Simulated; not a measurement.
A set of 12 reactions (group exchange), with CCSD(T)/CBS values in kJ/mol:

```json
{"reaction": "`[NH2][GeH2][Cl]` + `C#C` → `C#[C][GeH2][NH2]` + HCl", "ΔE": "64.8"}
{"reaction": "`N[SiH2][SiH2][SeH]` + CH₄ → `C[SiH2][SiH2][SeH]` + NH₃", "ΔE": "47.2"}
{"reaction": "`[NH2][InH][OH]` + CH₃NH₂ → `N[CH2][InH][NH2]` + H₂O", "ΔE": "68.3"}
{"reaction": "`OC[SiH](F)CF` + CH₄ → `C[SiH](F)CF` + CH₃OH", "ΔE": "-14.4"}
{"reaction": "`NC[SiH2]BF` + `[AlH3]` → `NC[SiH2][AlH2]` + `BF`", "ΔE": "-31.0"}
{"reaction": "`CB[TeH]` + `NCC(O)=S` → `NCB[TeH]` + `CC(O)=S`", "ΔE": "13.7"}
{"reaction": "`BOB[SiH3]` + `[CH3][GaH2]` → `B[CH2][GaH2]` + `OB[SiH3]`", "ΔE": "68.7"}
{"reaction": "`FC[NH][ZnH]` + `C=CCO[SiH3]` → `[SiH3]O[CH2][ZnH]` + `C=CNCF`", "ΔE": "73.1"}
{"reaction": "`[OH][GeH]([SH])[SeH]` + `N=C[SiH3]` → `N=C([SiH3])[SeH]` + `[OH][GeH2][SH]`", "ΔE": "79.9"}
{"reaction": "`CB[TeH]` + `B1CS1` → `[TeH]B1CS1` + `BC`", "ΔE": "19.9"}
{"reaction": "`BO[SiH2]C` + `CBF` → `BCBF` + `C[SiH2]O`", "ΔE": "127.1"}
{"reaction": "`[OH][Al]([Br])[O][SiH3]` + `N[SiH2]CF` → `N[SiH2]C(F)[SiH3]` + `[OH][Al]([OH])[Br]`", "ΔE": "117.4"}
```

Isolated molecules relaxed with PBE0-D4/def2-TZVP; ΔE leaves out vibrations. CBS: MP2 limit from def2 TZ/QZ plus the TZ coupled-cluster correction, frozen cores. This one scheme is used for every species. DFT in def2-TZVPP. B3LYP here is the variant with VWN-RPA as its local correlation; programs differ in this. Elements past krypton have def2 core potentials. For Br, Ga, Ge, In, Se, Te outer-core shells are correlated without core-valence functions, which leaves a few kJ/mol of doubt a bond. Scalar relativity is left out up to krypton. Each species was taken in one conformer, which may not be the lowest.

(1) Give the mean, mean absolute and largest difference (level minus CCSD(T)/CBS, kJ/mol) for: PBE-D4, PBE0-D4, B3LYP-D4, ωB97X-V, ωB97M-V, B2PLYP, PBE, r2SCAN, PBE0, SCS-MP2/def2-TZVPP, CCSD/def2-TZVPP, SCS-MP2/def2-QZVPP, MP2/CBS(def2), CCSD/CBS(def2). (An estimate is asked.)

The largest T1 diagnostic in the set is 0.017, for `CC(O)=S` (customary mark 0.02).

CCSD(T)/CBS is a level of theory with its own doubt, and the functionals carry their triple-zeta basis error, so these figures describe this set and don't rank the functionals.

## Answers

(1) Computed: 
| level | mean | mean absolute | largest |
| --- | --- | --- | --- |
| PBE-D4 | -5.7 | 7.8 | -20.6 |
| PBE0-D4 | -3.6 | 4.8 | -13.3 |
| B3LYP-D4 | 0.6 | 3.7 | -10.5 |
| ωB97X-V | 0.8 | 2.7 | -6.7 |
| ωB97M-V | 0.3 | 2.4 | -8.3 |
| B2PLYP | 2.0 | 3.1 | 5.6 |
| PBE | -4.9 | 6.9 | -17.4 |
| r2SCAN | -1.1 | 3.7 | -10.6 |
| PBE0 | -2.8 | 3.9 | -12.6 |
| SCS-MP2/def2-TZVPP | 1.4 | 3.4 | 9.0 |
| CCSD/def2-TZVPP | 0.9 | 1.9 | 6.2 |
| SCS-MP2/def2-QZVPP | 1.7 | 3.3 | 8.9 |
| MP2/CBS(def2) | -0.3 | 1.3 | -4.8 |
| CCSD/CBS(def2) | 1.4 | 1.9 | 4.8 |

Wall-clock times of runs on species here (2 to 13 atoms): PBE-D4/def2-TZVPP single point (46 runs), 0.25 to 4.2 s each; B3LYP-D4/def2-TZVPP single point (46 runs), 0.25 to 7 s each; B97M-V/def2-TZVPP single point (34 runs), 0.55 to 19 s each; wB97M-V/def2-TZVPP single point (46 runs), 0.55 to 16 s each; PBE0-D4/def2-TZVP relaxation (46 runs), 0.65 to 92 s each; PBE0-D4/def2-TZVP vibrational analysis (34 runs), 0.8 s to 4.3 min each. They ran on 2 to 4 threads of various AMD EPYC, Arm Neoverse and Intel Xeon processors (where recorded). Some hosts were shared, and the program was a development build.
